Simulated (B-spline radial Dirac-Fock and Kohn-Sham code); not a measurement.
## Photoelectron lines of Og at 3610 eV

System: neutral oganesson, configuration [Rn] 5f14 6d10 7s2 7p6 (predicted ground configuration).

Input file task.json (cfg lists n, l and occupation; rrms is the nuclear radius in fm):

```json
{"items": [{
  "Z": 118,
  "q": 0,
  "cfg": [[1, 0, 2], [2, 0, 2], [2, 1, 6], [3, 0, 2], [3, 1, 6], [3, 2, 10], [4, 0, 2], [4, 1, 6], [4, 2, 10], [4, 3, 14], [5, 0, 2], [5, 1, 6], [5, 2, 10], [5, 3, 14], [6, 0, 2], [6, 1, 6], [6, 2, 10], [7, 0, 2], [7, 1, 6]],
  "A": 295,
  "rrms": 6.1352,
  "do": ["binding", "quiet", "photo"],
  "hv": [115.0, 125.0, 241.0, 255.0, 328.0, 646.0, 880.0, 1010.0, 1190.0, 1250.0, 1560.0, 2540.0, 3610.0, 5320.0, 6450.0, 16100.0, 18500.0, 23200.0, 87100.0, 89700.0, 122000.0, 123000.0, 130000.0, 142000.0]
}]}
```

Command: `python xray_run.py task.json out`

Model: independent-particle photoionisation in a Dirac-Hartree-Slater potential with a Latter tail, all multipoles, thresholds from Dirac-Fock ΔSCF. Program: a radial B-spline solver. The asymmetry parameter β is from the dipole term alone. Kinetic energies are from the vacuum level.

| subshell | electrons | binding (eV) | kinetic (eV) | σ (kb) | β |
| --- | --- | --- | --- | --- | --- |
| N2 (4p1/2) | 2 | 3518.7 | 91.34 | 4.00 | -0.55 |
| N3 (4p3/2) | 4 | 2474.5 | 1135.5 | 46.8 | 0.57 |
| N4 (4d3/2) | 4 | 2047.3 | 1562.7 | 68.0 | 0.58 |
| N5 (4d5/2) | 6 | 1889.3 | 1720.7 | 99.9 | 1.12 |
| N6 (4f5/2) | 6 | 1330.0 | 2280.0 | 96.7 | 1.00 |
| N7 (4f7/2) | 8 | 1283.8 | 2326.2 | 119 | 1.02 |
| O1 (5s) | 2 | 1066.8 | 2543.2 | 3.76 | 0.37 |
| O2 (5p1/2) | 2 | 938.8 | 2671.2 | 2.30 | 0.81 |
| O3 (5p3/2) | 4 | 631.6 | 2978.4 | 15.4 | 1.03 |
| O4 (5d3/2) | 4 | 442.4 | 3167.6 | 18.2 | 0.97 |
| O5 (5d5/2) | 6 | 400.0 | 3210.0 | 25.8 | 1.40 |
| O6 (5f5/2) | 6 | 168.6 | 3441.4 | 17.8 | 1.16 |
| O7 (5f7/2) | 8 | 158.9 | 3451.1 | 21.7 | 1.15 |
| P1 (6s) | 2 | 237.5 | 3372.5 | 1.09 | 0.49 |
| P2 (6p1/2) | 2 | 185.9 | 3424.1 | 0.685 | 1.02 |
| P3 (6p3/2) | 4 | 110.5 | 3499.5 | 3.64 | 1.11 |
| P4 (6d3/2) | 4 | 44.75 | 3565.2 | 3.21 | 1.04 |
| P5 (6d5/2) | 6 | 37.74 | 3572.3 | 4.33 | 1.45 |
| Q1 (7s) | 2 | 33.68 | 3576.3 | 0.210 | 0.51 |
| Q2 (7p1/2) | 2 | 18.69 | 3591.3 | 0.108 | 1.06 |
| Q3 (7p3/2) | 4 | 7.81 | 3602.2 | 0.391 | 1.12 |

Branching ratios of the spin-orbit partners (statistical value in brackets): 4p 11.70 (2.00), 4d 1.47 (1.50), 4f 1.23 (1.33), 5p 6.70 (2.00), 5d 1.42 (1.50), 5f 1.22 (1.33), 6p 5.32 (2.00), 6d 1.35 (1.50), 7p 3.61 (2.00).

Run: 7.8 s of CPU time on 1 thread of Intel(R) Xeon(R) 6975P-C (shared host), peak memory 0.59 GiB.

Values without a named source are computed, but for edge energies of neutral atoms, which are taken from tables.
